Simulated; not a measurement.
Reactions of `C=C1C[SiH]1[SiH3]`.

Computed with an electronic-structure code on PBE0-D4/def2-TZVP structures; ΔE is electronic, products minus reactants. CCSD(T)/CBS is the MP2 limit (def2-TZVPP, def2-QZVPP) plus CCSD(T) − MP2 in def2-TZVPP, frozen cores. This one scheme is used for every species. Functionals use def2-TZVPP. B3LYP here is the variant with VWN-RPA as its local correlation; programs differ in this. For Br outer-core shells are correlated without core-valence functions, which leaves a few kJ/mol of doubt a bond. Scalar relativity is left out up to krypton. Each species was taken in one conformer, which may not be the lowest.

```json
{"reaction": "`C=C1C[SiH]1[SiH3]` + `[OH][Al]([OH])[Br]` → `[OH][Al]([Br])[O][SiH3]` + `C=C1C[SiH2]1`", "PBE-D4 (kJ/mol)": "-67", "r2SCAN-D4 (kJ/mol)": "-88", "B3LYP-D4 (kJ/mol)": "-96", "CCSD(T)/CBS(def2) (kJ/mol)": "-96"}
{"reaction": "`C=C1C[SiH]1[SiH3]` + `C=NCS` → `C=NCS[SiH3]` + `C=C1C[SiH2]1`", "PBE-D4 (kJ/mol)": "-37", "r2SCAN-D4 (kJ/mol)": "-44", "B3LYP-D4 (kJ/mol)": "-46", "CCSD(T)/CBS(def2) (kJ/mol)": "-48"}
{"reaction": "`C=C1C[SiH]1[SiH3]` + `NCS` → `NCS[SiH3]` + `C=C1C[SiH2]1`", "PBE-D4 (kJ/mol)": "-33", "r2SCAN-D4 (kJ/mol)": "-41", "B3LYP-D4 (kJ/mol)": "-42", "CCSD(T)/CBS(def2) (kJ/mol)": "-44"}
{"reaction": "`C=C1C[SiH]1[SiH3]` + `CNBF` → `CNB(F)[SiH3]` + `C=C1C[SiH2]1`", "PBE-D4 (kJ/mol)": "35", "r2SCAN-D4 (kJ/mol)": "36", "B3LYP-D4 (kJ/mol)": "34", "CCSD(T)/CBS(def2) (kJ/mol)": "34"}
{"reaction": "`C=C1C[SiH]1[SiH3]` + `C=NCO` → `C=NCO[SiH3]` + `C=C1C[SiH2]1`", "PBE-D4 (kJ/mol)": "-56", "r2SCAN-D4 (kJ/mol)": "-74", "B3LYP-D4 (kJ/mol)": "-80", "CCSD(T)/CBS(def2) (kJ/mol)": "-78"}
{"reaction": "`C=C1C[SiH]1[SiH3]` + `O[CH2][ZnH]` → `[SiH3]O[CH2][ZnH]` + `C=C1C[SiH2]1`", "PBE-D4 (kJ/mol)": "-58", "r2SCAN-D4 (kJ/mol)": "-76", "B3LYP-D4 (kJ/mol)": "-84", "CCSD(T)/CBS(def2) (kJ/mol)": "-85"}
```

Largest T1 diagnostic: 0.014, for `O[CH2][ZnH]`.

Wall times of runs on species here (6 to 13 atoms): PBE-D4/def2-TZVPP single point (14 runs), 1.6 to 4.1 s each; B3LYP-D4/def2-TZVPP single point (14 runs), 2.4 to 7.5 s each; r2SCAN-D4/def2-TZVPP single point (14 runs), 2.8 to 6 s each; MP2/def2-QZVPP single point (11 runs), 11 to 35 s each; PBE0-D4/def2-TZVP relaxation (14 runs), 16 to 92 s each; PBE0-D4/def2-TZVP vibrational analysis (12 runs), 53 s to 3.5 min each. They ran on 2 to 4 threads of various AMD EPYC, Arm Neoverse and Intel Xeon processors (where recorded). Some hosts were shared, and the program was a development build.
